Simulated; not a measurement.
Reactions of CH₃ClFNOSi, SMILES `NC(=O)[SiH](F)Cl`.

Computed with an electronic-structure code on PBE0-D4/def2-TZVP structures; ΔE is electronic, products minus reactants. CBS: MP2 limit from def2 TZ/QZ plus the TZ coupled-cluster correction, frozen cores. This one scheme is used for every species, atoms too. Functionals use def2-TZVPP. No spin–orbit coupling; open shells (•) take unrestricted orbitals. Spin–orbit coupling would lower the free atoms: a little for C, Cl, F, O, Si. Bonds to Br, Ga, Ge are less sure, by a few kJ/mol each and by 10 to 20 or more in all where they break to atoms, as the def2 sets lack core-valence functions. Scalar relativity is left out up to krypton. Each species was taken in one conformer, which may not be the lowest.

| reaction | CCSD(T)/CBS(def2) (kcal/mol) |
| --- | --- |
| `NC(=O)[SiH](F)Cl` + `S[SiH2]Cl` → `F[SiH](Cl)S[SiH2]Cl` + `NC=O` | -18.8 |
| `NC(=O)[SiH](F)Cl` + `[NH2][GaH][Br]` → `NC(=O)[SiH2]F` + `[NH2][Ga]([Cl])[Br]` | -2.1 |
| `NC(=O)[SiH](F)Cl` + HCl → `F[SiH](Cl)Cl` + `NC=O` | -27.2 |
| `NC(=O)[SiH](F)Cl` → `C=N[Si](O)(F)Cl` | ? |
| `NC(=O)[SiH](F)Cl` + `[OH][GeH2][CH2][SiH3]` → `F[SiH](Cl)C[SiH3]` + `N[C](=O)[GeH2][OH]` | ? |
| `NC(=O)[SiH](F)Cl` + `[SiH2]1[S][GeH2]1` → `NC(=O)[SiH2]Cl` + `F[SiH]1[S][GeH2]1` | 1.5 |
| `NC(=O)[SiH](F)Cl` + `[SiH3][GeH2][Cl]` → `F[SiH](Cl)[GeH2][Cl]` + `NC(=O)[SiH3]` | 4.8 |
| `NC(=O)[SiH](F)Cl` → C• + Cl• + F• + 3 H• + N• + O• + Si• | 850.7 |
| `NC(=O)[SiH](F)Cl` + `[SH][GeH3]` → `F[SiH](Cl)[S][GeH3]` + `NC=O` | -20.8 |
| `NC(=O)[SiH](F)Cl` → `F[Si]Cl` + `NC=O` | ? |

Question: Fill in the missing values. (An estimate is asked.)

Answer: The calculation gave: `NC(=O)[SiH](F)Cl` → `C=N[Si](O)(F)Cl`: -33.7 kcal/mol; `NC(=O)[SiH](F)Cl` + `[OH][GeH2][CH2][SiH3]` → `F[SiH](Cl)C[SiH3]` + `N[C](=O)[GeH2][OH]`: -4.2 kcal/mol; `NC(=O)[SiH](F)Cl` → `F[Si]Cl` + `NC=O`: +31.7 kcal/mol.

Largest T1 diagnostic: 0.016, for `NC(=O)[SiH3]`.

Wall times of runs on species here (2 to 12 atoms): PBE0-D4/def2-TZVPP single point (22 runs), 0.2 to 7 s each on 2 to 4 threads, plus one NVIDIA H100 GPU for one of the runs; PBE0-D4/def2-TZVP vibrational analysis (17 runs), 1.5 s to 4.3 min each on 2 to 4 threads. They ran on various AMD EPYC, Arm Neoverse and Intel Xeon processors (where recorded). Some hosts and some GPUs were shared with other jobs. The program was a development build.
